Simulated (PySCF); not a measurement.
# C₆ coefficients of unlike pairs at r2SCANh

Calculated with PySCF 2.14 from the dipole response of each species, C₆(A,B) = (3/π) ∫ α_A(iu) α_B(iu) du, in atomic units, from isotropic polarisabilities. For ions this is the dispersion term alone; charge-induced terms of lower order in 1/R come first.

| species | configuration | basis | relativity | α (bohr³) | C₆ (like pair) |
| --- | --- | --- | --- | --- | --- |
| C⁺ | [He] 2s2 2p1 (2P) | aug-cc-pVQZ-DK (6s5p4d3f2g) | spin-free X2C | 6.178 | 15.27 |
| At²⁺ | [Xe] 4f14 5d10 6s2 6p3 (4S) | aug-cc-pwCVTZ-DK3 (11s10p8d5f1g) | spin-free X2C | 15.76 | 134.2 |
| S | [Ne] 3s2 3p4 (3P) | dyall-acv3z (19s12p6d4f) | none | 19.79 | 140.6 |
| Ni | [Ar] 3d8 4s2 (3F) | aug-cc-pVTZ with one added diffuse shell each of s, p, d, f, g type (9s8p6d4f3g) | none | 50.95 | 438.9 |

Q: Estimate C₆ for Ni with C⁺.

A: The integral gives 76.10. The combination rule 2 C_A C_B / (C_A α_B/α_A + C_B α_A/α_B) gives 74.81 and the geometric mean 81.86.

No spin-orbit coupling is included, so At²⁺, close to jj coupling, stand for model states.

The other pairs:

```
    pair     C₆
 S, At²⁺  134.0
   S, C⁺  46.22
Ni, At²⁺  213.1
At²⁺, C⁺  44.72
   Ni, S  235.2
```
